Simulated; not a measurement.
Results of a calculation; reference values are marked as such.
Kinetic energies: the exact non-interacting value of the Kohn-Sham orbitals and orbital-free approximations, in hartree. Species: At2+ [Hg] 6p3; Si4+ [Ne]; Cs [Xe] 6s1; Ne3+ [He] 2s2 2p3; Rn71+ [Ne] 3s2 3p3. Code: a radial shooting solver on a logarithmic mesh with Libxc functionals. Model: non-relativistic Kohn-Sham, exchange-only LDA, spin-polarised, spherical densities, point nucleus. Every spin shell is full or empty, so the densities are truly spherical. Functionals are evaluated on that one density, not self-consistently.

\begin{tabular}{lrrrrr}
functional & At2+ & Si4+ & Cs & Ne3+ & Rn71+ \\ \hline
exact & 21251.7 & 283.532 & 7545.28 & 123.043 & 15670.7 \\
Thomas-Fermi & 20292 & 262.21 & 7155.0 & 112.41 & 14634 \\
von Weizsacker & 7367.1 & 181.80 & 3036.8 & 92.862 & 7761.4 \\
TF + vW & 27659 & 444.01 & 10192 & 205.27 & 22396 \\
TF + vW/9 & 21111 & 282.41 & 7492.5 & 122.73 & 15497 \\
TF + vW/5 & 21766 & 298.57 & 7762.4 & 130.98 & 16187 \\
APBEK & 21264 & 284.53 & 7551.9 & 123.27 & 15621 \\
revAPBEK & 21292 & 285.66 & 7564.6 & 123.96 & 15660 \\
Perdew 92 & 21112 & 282.45 & 7493.1 & 122.75 & 15498 \\
Thakkar & 21084 & 283.74 & 7497.6 & 123.16 & 15539 \\
Pearson & 21080 & 278.78 & 7476.2 & 119.62 & 15409 \\
Ernzerhof & 21154 & 284.74 & 7512.2 & 124.36 & 15573 \\
\end{tabular}

Time and hardware: 5 timed runs behind this took 0.05 to 0.2 s of wall time each (median 0.07 s), on one thread (processor not recorded).
